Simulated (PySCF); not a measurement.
Al2(mu-OMe)2(Cl)4 (C₂H₆Al₂Cl₄O₂), SMILES [O](C)[Al]([Cl])[Cl].[Al]([O]C)([Cl])[Cl] (of the two monomers; the molecule is their bridged dimer), neutral, multiplicity 1. Atoms are numbered in the order given.

```xyz
16

Al     0.0000     0.0000     1.4019
Al     0.0000     0.0000    -1.4019
O     -1.0879    -0.5340     0.0000
C     -2.1042    -1.5517     0.0000
H     -1.9856    -2.1861     0.9004
H     -3.1056    -1.0780     0.0000
H     -1.9856    -2.1861    -0.9004
Cl     0.6267    -1.7022     2.4864
Cl    -0.6267     1.7022     2.4864
O      1.0879     0.5340     0.0000
C      2.1042     1.5517     0.0000
H      1.9856     2.1861    -0.9004
H      1.9856     2.1861     0.9004
H      3.1056     1.0780     0.0000
Cl     0.6267    -1.7022    -2.4864
Cl    -0.6267     1.7022    -2.4864
```
Charge 0, spin multiplicity 1.

Coordinates come from a PBE-D3(BJ)/def2-SVP optimisation. The isomer is the one that the SMILES or the coordinates give; other isomers of the formula were not compared. One conformer was computed; it need not be the lowest.

Two levels are set side by side: PBE/pcSseg-1 (PySCF) and KT2/pcSseg-1 (PySCF). GIAO shifts against H2O (¹⁷O), HCl (³⁵Cl), TMS (¹H), TMS (¹³C) at the same level; non-relativistic, no solvent, atoms listed together averaged. Without spin–orbit terms, shifts of atoms bonded to Cl or Br come out too high at both levels. Differences are taken from unrounded values.

| quantity | PBE |
|---|---|
| δ(¹⁷O) of O3, O10 (ppm) | 55.0 |
| δ(¹³C) of C4, C11 (ppm) | 60.0 |
| δ(³⁵Cl) of Cl8, Cl9, Cl15, Cl16 (ppm) | -20.1 |

Q: These are the PBE values. What does KT2 give? (An estimate is asked for; the answer gives what the named calculation found.)

A: 
```csv
quantity,KT2,PBE minus KT2
"δ(¹⁷O) of O3, O10 (ppm)",52.6,2.4
"δ(¹³C) of C4, C11 (ppm)",59.8,0.2
"δ(³⁵Cl) of Cl8, Cl9, Cl15, Cl16 (ppm)",-13.8,-6.4
```

Rough cost on one machine, each run with all the roots and properties that it gave: KT2 against PBE within a factor of 2.
